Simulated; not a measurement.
Species: a nucleus of charge 100.8 with 99 electrons. Configuration: [Rn] 5f12 7s1.

All-electron calculation, Dirac Kohn-Sham, PBE, spin-unpolarised, spherical densities, point nucleus; open shells fill j = l - 1/2 first. Program: a radial shooting solver on a logarithmic mesh with Libxc functionals.

Energy parts (Ry):
total: -71337.7053
kinetic: 93127.5287
electron-nucleus: -189436.5283
Hartree: 26111.1699
exchange-correlation: -1139.8757

Orbitals (lengths in bohr, moments of r in powers of bohr; <r^-3> diverges for s and p1/2):
orbital  occ.  eigenvalue (Ry)  <r^-3>   <1/r>
1s1/2       2        -10695.45       -   147.5
2s1/2       2        -2071.290       -   38.09
2p1/2       2        -2001.517       -   37.87
2p3/2       4        -1552.725   49500   25.35
3s1/2       2        -538.3518       -   13.65
3p1/2       2        -506.9290       -   13.51
3p3/2       4        -401.0413   12790   10.18
3d3/2       4        -353.7348    2297   10.08
3d5/2       6        -333.5679    1666   9.486
4s1/2       2        -145.0129       -   5.844
4p1/2       2        -130.5410       -   5.717
4p3/2       4        -101.6914    3550   4.579
4d3/2       4        -79.46513   610.5   4.407
4d5/2       6        -74.38002   429.2   4.196
4f5/2       6        -45.09204   111.8   3.960
4f7/2       8        -43.67276   103.2   3.881
5s1/2       2        -34.38882       -   2.653
5p1/2       2        -28.41715       -   2.535
5p3/2       4        -20.89483   919.4   2.098
5d3/2       4        -12.30928   136.0   1.879
5d5/2       6        -11.20129   93.66   1.794
6s1/2       2         -5.80192       -   1.105
6p1/2       2         -4.01053       -  0.9813
6p3/2       4         -2.82585   133.5  0.7922
5f5/2       6         -1.79044   13.40   1.285
5f7/2       6         -1.62915   11.94   1.244
7s1/2       1         -1.17909       -  0.4012

The highest occupied level is 7s1/2 at -16.042 eV. Summed over all electrons, <r^2> = 60.05 bohr^2, which gives a Langevin (diamagnetic) susceptibility term of -47.6 x 10^-6 cm^3/mol. The density falls to 0.001 e/bohr^3 at r = 4.14 bohr.

Time and hardware: the calculation behind this needed 0.29 s (wall time) on one thread (processor not recorded).
